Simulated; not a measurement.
Results of a calculation; reference values are marked as such.
Ra84+, configuration [He] 2s2 (the NIST ground configuration). Code: a radial shooting solver on a logarithmic mesh with Libxc functionals. Model: non-relativistic Kohn-Sham, PBE, spin-polarised, spherical densities, point nucleus; relativity is left out, which matters for an element this heavy.

Normalised radial functions P(r) = r R(r), r in bohr:

r             1s
0.00092   1.3949
0.001115  1.6615
0.00134   1.9579
0.001624  2.3139
0.001967  2.7201
0.002384  3.1774
0.002888  3.6828
0.0035    4.2287
0.00424   4.8007
0.005138  5.3755
0.006176  5.8981
0.007483  6.3712
0.009067  6.7175
0.01099   6.8777
0.01331   6.7961
0.01613   6.4327
0.01954   5.7799
0.02368   4.8762
0.02846   3.8577
0.03449   2.7611
0.04179   1.7688
0.05063   0.9909
0.06135   0.4718
0.07434   0.1845
0.09007   0.0568
0.1091    0.0131
0.1312    0.0023
0.159     0.0003
0.1926    0.0000
0.2334    0.0000

1s: eigenvalue -102349 eV, 0 radial nodes, <r> = 0.0171 bohr, 90 % of the charge inside 0.0304 bohr.

Timing: the run behind this took 0.04 s of wall time on one thread (processor not recorded).
